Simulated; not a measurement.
## Molecular dynamics of HCl

The input (input.yaml):

```yaml
crystal:
  lattice:
    - [7.98957, 0.0, 0.0]
    - [0.0, 7.98957, 0.0]
    - [0.0, 0.0, 7.98957]
  atoms:
    - { symbol: Cl, position: [0.07004865, 0.83089424, 0.80179317] }
    - { symbol: H, position: [0.17244373, 0.73849998, 0.89255206] }
    - { symbol: Cl, position: [0.81927753, 0.71950273, 0.24320494] }
    - { symbol: H, position: [0.70379649, 0.79467849, 0.15181597] }
    - { symbol: Cl, position: [0.05040269, 0.12031425, 0.13610571] }
    - { symbol: H, position: [0.0469122, 0.02266823, 0.00335003] }
    - { symbol: Cl, position: [0.24895471, 0.54181236, 0.13702455] }
    - { symbol: H, position: [0.1958381, 0.39161664, 0.10391188] }
    - { symbol: Cl, position: [0.88502624, 0.41785146, 0.58413016] }
    - { symbol: H, position: [0.78861419, 0.35686649, 0.46445568] }
    - { symbol: Cl, position: [0.5269397, 0.92218126, 0.99786607] }
    - { symbol: H, position: [0.54432177, 0.79103015, 0.8979871] }
    - { symbol: Cl, position: [0.52762441, 0.54667226, 0.79031644] }
    - { symbol: H, position: [0.66866352, 0.52286913, 0.70711035] }
    - { symbol: Cl, position: [0.70194578, 0.95806038, 0.58286853] }
    - { symbol: H, position: [0.74467181, 0.86575585, 0.45211108] }
    - { symbol: Cl, position: [0.30383583, 0.18730238, 0.55231444] }
    - { symbol: H, position: [0.43599788, 0.09210668, 0.54755973] }
    - { symbol: Cl, position: [0.64308322, 0.27751638, 0.24483222] }
    - { symbol: H, position: [0.78099036, 0.21498044, 0.182505] }
basis:
  ecutwfc: 420.0
kpoints:
  mp_grid: { grid: [1, 1, 1] }
hamiltonian:
  xc: pbe
  dispersion: d3bj
scf:
  occupations: { method: fermi_dirac, width: 0.02 }
  lower_state_search: "off"
md:
  timestep: 0.5
  n_steps: 300
  ensemble: nvt_langevin
  temperature: 350.0
  initial_velocities: maxwell_boltzmann
  seed: 995756
  friction: 0.02
```

Launched with:

```bash
$ dft run input.yaml --threads 1 --pin off --max-ram 3072MiB --backend cpu --events-out ev --progress --plain --runs-dir out
```

It starts from a partly relaxed structure (largest force component 0.37 eV/Å).

Output, in part (step lines):

```
md step     0: t =     0.00 fs  T =   332.5 K  F+E_penalty+E_count = -10964.60138201 eV  E_kin = 0.859579 eV  (8 SCF iters)
md step     1: t =     0.50 fs  T =   334.9 K  F+E_penalty+E_count = -10964.59857301 eV  E_kin = 0.865754 eV  (6 SCF iters)
md step     2: t =     1.00 fs  T =   316.4 K  F+E_penalty+E_count = -10964.57610144 eV  E_kin = 0.817950 eV  (6 SCF iters)
md step     3: t =     1.50 fs  T =   327.3 K  F+E_penalty+E_count = -10964.53852753 eV  E_kin = 0.846231 eV  (6 SCF iters)
md step     4: t =     2.00 fs  T =   307.3 K  F+E_penalty+E_count = -10964.49084227 eV  E_kin = 0.794428 eV  (6 SCF iters)
md step     5: t =     2.50 fs  T =   289.4 K  F+E_penalty+E_count = -10964.44376789 eV  E_kin = 0.748254 eV  (5 SCF iters)
md step     6: t =     3.00 fs  T =   289.6 K  F+E_penalty+E_count = -10964.40594325 eV  E_kin = 0.748603 eV  (5 SCF iters)
md step     7: t =     3.50 fs  T =   284.9 K  F+E_penalty+E_count = -10964.38293068 eV  E_kin = 0.736444 eV  (5 SCF iters)
[... lines left out ...]
md step   299: t =   149.50 fs  T =   325.1 K  F+E_penalty+E_count = -10963.66393977 eV  E_kin = 0.840356 eV  (5 SCF iters)
md step   300: t =   150.00 fs  T =   324.8 K  F+E_penalty+E_count = -10963.68107968 eV  E_kin = 0.839698 eV  (6 SCF iters)
```

The steps, from the saved trajectory:

```json
{"time (fs)": "0.0", "T (K)": "332", "potential energy less start (eV)": "0.000"}
{"time (fs)": "5.0", "T (K)": "322", "potential energy less start (eV)": "0.171"}
{"time (fs)": "10.0", "T (K)": "287", "potential energy less start (eV)": "0.244"}
{"time (fs)": "15.0", "T (K)": "254", "potential energy less start (eV)": "0.284"}
{"time (fs)": "20.0", "T (K)": "249", "potential energy less start (eV)": "0.352"}
{"time (fs)": "25.0", "T (K)": "233", "potential energy less start (eV)": "0.408"}
{"time (fs)": "30.0", "T (K)": "266", "potential energy less start (eV)": "0.427"}
{"time (fs)": "35.0", "T (K)": "329", "potential energy less start (eV)": "0.434"}
{"time (fs)": "40.0", "T (K)": "375", "potential energy less start (eV)": "0.333"}
{"time (fs)": "45.0", "T (K)": "361", "potential energy less start (eV)": "0.362"}
{"time (fs)": "50.0", "T (K)": "305", "potential energy less start (eV)": "0.494"}
{"time (fs)": "55.0", "T (K)": "326", "potential energy less start (eV)": "0.678"}
{"time (fs)": "60.0", "T (K)": "365", "potential energy less start (eV)": "0.605"}
{"time (fs)": "65.0", "T (K)": "381", "potential energy less start (eV)": "0.590"}
{"time (fs)": "70.0", "T (K)": "324", "potential energy less start (eV)": "0.684"}
{"time (fs)": "75.0", "T (K)": "264", "potential energy less start (eV)": "0.861"}
{"time (fs)": "80.0", "T (K)": "235", "potential energy less start (eV)": "0.923"}
{"time (fs)": "85.0", "T (K)": "318", "potential energy less start (eV)": "0.896"}
{"time (fs)": "90.0", "T (K)": "357", "potential energy less start (eV)": "0.758"}
{"time (fs)": "95.0", "T (K)": "364", "potential energy less start (eV)": "0.842"}
{"time (fs)": "100.0", "T (K)": "371", "potential energy less start (eV)": "0.930"}
{"time (fs)": "105.0", "T (K)": "417", "potential energy less start (eV)": "0.846"}
{"time (fs)": "110.0", "T (K)": "445", "potential energy less start (eV)": "0.785"}
{"time (fs)": "115.0", "T (K)": "455", "potential energy less start (eV)": "0.830"}
{"time (fs)": "120.0", "T (K)": "438", "potential energy less start (eV)": "1.029"}
{"time (fs)": "125.0", "T (K)": "357", "potential energy less start (eV)": "1.072"}
{"time (fs)": "130.0", "T (K)": "384", "potential energy less start (eV)": "0.964"}
{"time (fs)": "135.0", "T (K)": "507", "potential energy less start (eV)": "0.882"}
{"time (fs)": "140.0", "T (K)": "485", "potential energy less start (eV)": "0.808"}
{"time (fs)": "145.0", "T (K)": "377", "potential energy less start (eV)": "0.865"}
{"time (fs)": "150.0", "T (K)": "325", "potential energy less start (eV)": "0.920"}
```

All steps were run. The mean temperature of the second half is 12 % above the set value. A run of 0.15 ps of so small a system gives no equilibrium averages. Limits of this set-up: coarse k mesh.

Mean squared displacements from the first frame to the last, about the centre of mass: Cl 0.11 Å², H 2.15 Å².

Last frame:

```xyz
20
Lattice="7.9896 0.0000 0.0000 0.0000 7.9896 0.0000 0.0000 0.0000 7.9896" Properties=species:S:1:pos:R:3
Cl 0.533 6.533 6.351
H 0.560 5.210 6.491
Cl 6.176 5.549 2.034
H 5.656 4.338 1.946
Cl 0.531 0.886 1.547
H 0.470 -0.047 0.715
Cl 2.246 4.461 1.133
H 3.011 4.633 0.187
Cl 7.096 3.249 4.647
H 6.736 4.327 3.926
Cl 4.085 7.602 7.878
H 2.890 7.941 7.824
Cl 4.137 4.525 5.901
H 4.701 3.442 5.664
Cl 5.438 7.732 4.506
H 5.369 7.426 3.264
Cl 2.421 1.691 4.047
H 3.630 1.335 3.984
Cl 5.276 2.260 1.548
H 6.469 1.937 1.859
```

The run took 9.2 min on 1 thread of Arm Neoverse V1, on a shared host, peak memory 0.45 GiB.
